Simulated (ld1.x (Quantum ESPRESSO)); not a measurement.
## LDA (PZ) TM dataset for U, scalar-relativistic all-electron reference.

U (Z = 92), norm-conserving Troullier–Martins (Kleinman–Bylander form), made with ld1.x (Quantum ESPRESSO) 7.5 (LDA (PZ), scalar-relativistic). Core [Rn], reference 5f3 6d1 7s0 7p0 (charge +2). Waves: 7p (bound, empty): rc 5.00 bohr; 6d (bound): rc 4.10 bohr; 5f (bound): rc 1.45 bohr; 7s (bound, empty): rc 3.30 bohr. Local part: the s channel. Core correction: a·sin(br)/r model core inside 0.90 bohr.

All-electron outer shells of the reference configuration (LDA (PZ), scalar-relativistic, ld1.x):

```tsv
shell	level (eV)	outermost node (bohr)	outermost maximum (bohr)
6s	-61.28	0.78	1.35
6p	-36.49	0.89	1.61
5f	-16.58	0.44	1.07
7s	-15.16	1.73	3.17
6d	-14.41	1.07	2.29
7p	-10.17	2.15	4.07
```

(1) Estimate the cutoffs (Ry, on a coarse ladder) from which the occupation-weighted sum of valence levels, in a spherical-Bessel basis at the reference potential, stays within 10 and 1 mRy of its value at 400 Ry.

(2) What does a ghost test show?

(3) Which valence shell sets the plane-wave cutoff?

Answers

(1) 100 Ry and 120 Ry.

(2) No extra level below or beside the all-electron valence levels (p, d, f, s tested).

(3) 5f: its level needs 110 Ry to come within 1 mRy, against 10 Ry for 6d.

Its largest configuration-test error is -33 meV (5f3 6d1 7s2 7p0). 3 of 9 tests not solved or not reliable. Not counted: 5f3 6d0 7s0 7p0 (solver errors, printed error -135 meV); 5f2 6d2 7s1 7p0 (solver errors, printed error -611 meV).

Timing: the run behind this took 2.1 s of wall time on one thread (processor not recorded).
